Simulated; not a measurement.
Reactions of `C=C(C)CC`.

Computed with an electronic-structure code on PBE0-D4/def2-TZVP structures; ΔE is electronic, products minus reactants. CCSD(T)/CBS adds triple-zeta CCSD(T) − MP2 to the extrapolated MP2 energy (def2 sets, frozen cores). This one scheme is used for every species. Functionals use def2-TZVPP. B3LYP here is the variant with VWN-RPA as its local correlation; programs differ in this. Triplets are unrestricted, without spin–orbit coupling. Each species was taken in one conformer, which may not be the lowest.

| reaction | B3LYP-D4 (kcal/mol) | CCSD(T)/CBS(def2) (kcal/mol) |
| --- | --- | --- |
| `C=C(C)CC` → `C[C@H]1C[C@@H]1C` | 8.5 | 7.1 |
| `C=C(C)CC` → `CC1(C)CC1` | 7.9 | 6.0 |
| `C=C(C)CC` + `O[SiH]` → `CO[SiH]` + isobutene | 8.8 | 11.6 |
| `C=C(C)CC` + H₂S → `C=C(C)CS` + CH₄ | -1.4 | -0.4 |
| `C=C(C)CC` + `[SiH3]S` → `C=C(C)S[SiH3]` + ethane | 0.9 | 2.0 |
| `C=C(C)CC` + NH₃ → `C=C(C)CN` + CH₄ | 5.2 | 6.7 |
| `C=C(C)CC` → isobutene + `[CH2]` (triplet) | 101.3 | 103.6 |
| `C=C(C)CC` → `C=CC(C)C` | 2.6 | 1.8 |
| `C=C(C)CC` + H₂ → `C=CCC` + CH₄ | -13.9 | -13.1 |
| `C=C(C)CC` → `C/C=C\CC` | 1.5 | 1.9 |

Largest T1 diagnostic: 0.016, for `O[SiH]`.

Wall times of runs on species here (2 to 15 atoms): PBE0-D4/def2-TZVPP single point (19 runs), 0.05 to 5.5 s each; CCSD(T)/def2-TZVPP single point (19 runs), 0.1 s to 20 min each. They ran on 2 to 4 threads of various AMD EPYC, Arm Neoverse and Intel Xeon processors (where recorded). Some hosts were shared, and the program was a development build.
